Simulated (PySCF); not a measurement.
## Core binding energy against partial charge

C4H11ClSi2.
Cartesian coordinates in Å at the PBE0-D3(BJ)/def2-SVP level; atoms count from 1:
```xyz
18
C4H11ClSi2 angstrom
C      2.8382   -0.1350   -0.0509
Si     1.1349    0.4922   -0.5273
C      0.0477   -0.8156   -1.3982
Si    -1.1937   -0.6170    0.0211
C     -2.8056    0.1936   -0.5604
Cl    -2.4116    1.6977   -1.4594
C     -0.0809    0.6113    0.9417
H      2.7613   -1.0740    0.5190
H      3.3682    0.6010    0.5739
H      3.4504   -0.3283   -0.9457
H      1.2448    1.7680   -1.2997
H      0.5136   -1.8104   -1.4764
H     -0.3397   -0.5276   -2.3872
H     -1.5471   -1.8699    0.7651
H     -3.4571    0.4703    0.2818
H     -3.3783   -0.4581   -1.2363
H      0.3255    0.2555    1.9011
H     -0.5347    1.6023    1.0951
```

Binding energies: delta-SCF UKS SCAN, pcX-2 on the ionised atom, pcseg-1 elsewhere, spin-free X2C (PySCF 2.14.0). Charges: PBE0/pcSseg-1 ground-state density, for the ionised atom.

```csv
atom,environment,C 1s (eV),Mulliken (e),IAO (e),Hirshfeld (e),ESP (e)
C3,sp3 carbon bound to silicon,289.27,-0.822,-0.852,-0.265,-0.815
C1,Si-methyl carbon,290.06,-0.623,-0.714,-0.211,-0.776
C5,sp3 C–Cl carbon,291.54,-0.508,-0.525,-0.124,-0.548
```

Q: Give the correlation coefficient and slope of binding energy on charge for each scheme.

A: Hirshfeld: r = 1.00, slope 16.2 eV per e; IAO: r = 1.00, slope 7.0 eV per e; ESP: r = 0.98, slope 7.8 eV per e; Mulliken: r = 0.95, slope 6.8 eV per e. On 3 points no scheme stands out.

Q: The point-charge model writes a binding energy as kq + V + constant, with V the potential of the other atoms' charges at the site. What does it give with the IAO charges?

A: V = Σ 14.40 eV Å × q/r over all other atoms: +10.91 eV at C3, +9.48 eV at C1, +7.02 eV at C5. Fitting binding energy − V to q gives k = 19.0 eV per e and leaves an rms residual of 0.18 eV, against 0.08 eV for the fit on q alone. The model has no term for differences in relaxation between sites.

The structure is a single PBE0-D3(BJ)/def2-SVP conformer in the gas phase; no vibrational or solvent corrections.

Cost: of two timed runs behind this (inputs of 18 atoms), the shorter needed 31 s of wall time and the longer 81 s, on one thread of Arm Neoverse V2. For example: PBE0/pcSseg-1 NMR shielding, 31 s. The hosts were shared, so the times are rough.
